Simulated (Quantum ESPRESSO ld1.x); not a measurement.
The radium ion Ra4+, configuration [Xe] 4f14 5d10 6s1 6p4 6d1 (not the ground configuration). Calculated with ld1.x of Quantum ESPRESSO 7.5: scalar-relativistic Kohn-Sham, LDA (Slater exchange, Perdew-Zunger correlation), spin-polarised, spherical densities, point nucleus; open shells are filled with parallel spins first.

Radial electron density D(r) = 4 pi r^2 rho(r):

| r (bohr) | D(r) (e/bohr) | spin D(r) |
|---|---|---|
| 0.001924 | 40.76 | 0.00716 |
| 0.00224 | 48.61 | 0.00843 |
| 0.002608 | 57.43 | 0.00980 |
| 0.003036 | 67.13 | 0.0112 |
| 0.003534 | 77.50 | 0.0127 |
| 0.004114 | 88.18 | 0.0141 |
| 0.004789 | 98.69 | 0.0152 |
| 0.005576 | 108.4 | 0.0161 |
| 0.006491 | 116.5 | 0.0165 |
| 0.007557 | 122.3 | 0.0166 |
| 0.008797 | 125.2 | 0.0163 |
| 0.01024 | 124.8 | 0.0161 |
| 0.01192 | 121.7 | 0.0166 |
| 0.01388 | 116.8 | 0.0188 |
| 0.01616 | 112.3 | 0.0237 |
| 0.01881 | 110.6 | 0.0323 |
| 0.0219 | 114.0 | 0.0449 |
| 0.02549 | 123.7 | 0.0600 |
| 0.02968 | 138.7 | 0.0739 |
| 0.03455 | 155.2 | 0.0808 |
| 0.04022 | 167.4 | 0.0750 |
| 0.04683 | 170.2 | 0.0551 |
| 0.05451 | 162.1 | 0.0284 |
| 0.06346 | 147.7 | 0.0127 |
| 0.07388 | 136.2 | 0.0287 |
| 0.08601 | 136.1 | 0.0822 |
| 0.1001 | 147.7 | 0.148 |
| 0.1166 | 160.4 | 0.173 |
| 0.1357 | 159.8 | 0.122 |
| 0.158 | 140.4 | 0.0300 |
| 0.1839 | 113.3 | 0.00235 |
| 0.2141 | 97.16 | 0.113 |
| 0.2492 | 100.4 | 0.288 |
| 0.2902 | 111.6 | 0.337 |
| 0.3378 | 111.7 | 0.183 |
| 0.3932 | 93.34 | 0.0168 |
| 0.4578 | 66.56 | 0.123 |
| 0.5329 | 46.03 | 0.495 |
| 0.6204 | 36.86 | 0.759 |
| 0.7223 | 33.60 | 0.600 |
| 0.8409 | 29.32 | 0.206 |
| 0.9789 | 22.31 | 0.140 |
| 1.14 | 15.05 | 0.735 |
| 1.327 | 9.879 | 1.72 |
| 1.544 | 6.981 | 2.50 |
| 1.798 | 5.228 | 2.65 |
| 2.093 | 3.721 | 2.20 |
| 2.437 | 2.304 | 1.49 |
| 2.837 | 1.193 | 0.828 |
| 3.302 | 0.5093 | 0.384 |
| 3.845 | 0.1774 | 0.146 |
| 4.476 | 0.04930 | 0.0439 |
| 5.21 | 0.01045 | 0.00983 |
| 6.066 | 0.001586 | 0.00154 |
| 7.062 | 0.0001598 | 0.000158 |

D(r) has 4 maxima, at r = 0.00930, 0.0450, 0.125, 0.314 bohr, and minima at 0.0185, 0.0800, 0.225 bohr, inside which lie 1.85, 10.93, 30.16 electrons.

Time and hardware: the run behind this took 0.93 s (wall time) on one thread of Intel Xeon at 2.6 GHz. The host was shared, so the time is rough.
